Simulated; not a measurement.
Reactions of C2H7InO (`CC[O][InH2]`).

Program: an electronic-structure code. Geometries: PBE0-D4/def2-TZVP. ΔE: electronic, gas phase. CCSD(T)/CBS is the MP2 limit (def2-TZVPP, def2-QZVPP) plus CCSD(T) − MP2 in def2-TZVPP, frozen cores. This one scheme is used for every species. Functionals use def2-TZVPP. Open shells (•) are unrestricted, without spin–orbit coupling. Elements past krypton have def2 core potentials. For In outer-core shells are correlated without core-valence functions, which leaves a few kJ/mol of doubt a bond. Each species was taken in one conformer, which may not be the lowest.

```
                                                           reaction  CCSD(T)/CBS(def2) (eV)
               `CC[O][InH2]` + `OB(O)S` → `CCSB(O)O` + `[OH][InH2]`                   -0.53
                               `CC[O][InH2]` → `[InH2]`• + `CC[O]`•                       ?
                               `CC[O][InH2]` → `[OH][InH2]` + `C=C`                       ?
                    `CC[O][InH2]` + `CNN` → `CN(C)N` + `C[O][InH2]`                       ?
                            `CC[O][InH2]` + H₂ → `C[O][InH2]` + CH₄                   -0.59
              `CC[O][InH2]` + `N=C(O)O` → `N=C(O)[O][InH2]` + `CCO`                   -0.26
                   `CC[O][InH2]` → `[CH2]` (triplet) + `C[O][InH2]`                    4.63
                  `CC[O][InH2]` + `N=C=O` → `O=C=[N][InH2]` + `CCO`                   -0.47
             `CC[O][InH2]` + `O[SiH3]` → `CCO[SiH3]` + `[OH][InH2]`                   -0.09
`CC[O][InH2]` + `[SiH3]N[SiH3]` → `[SiH3][N]([SiH3])[InH2]` + `CCO`                   -0.12
```

Fill in the missing values. (Estimate.)

The calculation gave: `CC[O][InH2]` → `[InH2]`• + `CC[O]`•: +3.78 eV; `CC[O][InH2]` → `[OH][InH2]` + `C=C`: +0.58 eV; `CC[O][InH2]` + `CNN` → `CN(C)N` + `C[O][InH2]`: +0.22 eV.

Largest T1 diagnostic: 0.018, for `[InH2]`•.

Wall-clock times of runs on species here (2 to 13 atoms): PBE0-D4/def2-TZVPP single point (22 runs), 0.05 to 12 s each on 2 to 4 threads, plus one NVIDIA H100 GPU for one of the runs; PBE0-D4/def2-TZVP vibrational analysis (20 runs), 0.15 s to 5.3 min each on 2 to 4 threads, plus one NVIDIA H100 GPU for one of the runs. They ran on various AMD EPYC, Arm Neoverse and Intel Xeon processors (where recorded). Some hosts and some GPUs were shared, and the program was a development build.
